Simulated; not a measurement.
Task: Numerical settings for the fermium ion Fm2+, [Rn] 5f12. Method: Dirac Kohn-Sham, PBE, spin-unpolarised, spherical densities, point nucleus; open shells fill j = l - 1/2 first; computed with a radial shooting solver on a logarithmic mesh with Libxc functionals. The defaults (mesh step 0.008 in ln r, mesh end at 40 bohr or more with all orbitals vanishing there, Anderson mixing 0.5 over 9 steps, residual threshold near 1e-9 with the energy settled to 1e-9 hartree or 1e-11 of itself, here a cap of 57 iterations) give E = -34922.540 hartree and 5f7/2 at -18.510 eV in 16 iterations. Run on one thread of a shared host, so times are rough (Arm Neoverse V1): 0.24 s of CPU time, 0.24 s wall, 16 iterations on 2587 mesh points. One setting is changed at a time: mesh step in ln r 0.12; mesh step in ln r 0.03; mesh step in ln r 0.02; mesh end (bohr) 8; mesh end (bohr) 400; residual threshold 1e-13; residual threshold 0.01; mixing 1.5; linear mixing, mixing 0.8; linear mixing, mixing 0.2; mixing history 3; iteration cap 2. Which runs fail to converge, and which converge to a wrong energy?

Result: Not converged within the cap: mesh step in ln r 0.12; linear mixing, mixing 0.8; linear mixing, mixing 0.2; iteration cap 2. No run marked as converged misses the energy by more than 1 mhartree.
